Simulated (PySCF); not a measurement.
**Mössbauer contact densities of cyclo-(H2SnO)3**

Geometry (Å), atoms numbered from 1 in this order:
```xyz
12

Sn    0.8071   -1.1989   -1.5087
H     0.8770   -2.8979   -1.3095
H     1.4092   -0.5658   -2.9794
O     1.8174   -0.3677   -0.0304
Sn    1.2524    0.7436    1.5001
H     2.0574    2.2480    1.3825
H     1.4990   -0.1603    2.9323
O    -0.6843    1.0758    1.3156
Sn   -2.0283    0.4445    0.0156
H    -3.1291   -0.5750    0.8393
H    -2.6851    1.8113   -0.7761
O    -1.0771   -0.6401   -1.3304
```

Level of theory for the densities at the nuclei: PBE0/pcSseg-1 (x2c-TZVPall-2c with s functions decontracted on Sn), spin–orbit X2C-1e with SNSO screening, no solvent, finite nuclei, PBE0-D3(BJ)/def2-SVP geometry (PySCF integrals, density fitting).

The absolute density hangs on the tight functions of the basis by several per cent; differences between compounds at one level are what counts.

Q: Mössbauer isomer shifts follow the change of the electron density at the nucleus. How does it differ from a standard at the same level?

A: Sn1/Sn5/Sn9: -2.1 bohr⁻³ against SnMe4, on a total of 173252 (Mulliken charge +0.87; without picture change the total would be 2.06 times as large).

The PySCF run behind this (12 atoms in its input) took 13 min of wall time on one thread of Intel Xeon Platinum 8488C, with a peak memory of 2.7 GiB. The host was shared with other jobs, which can slow a run.
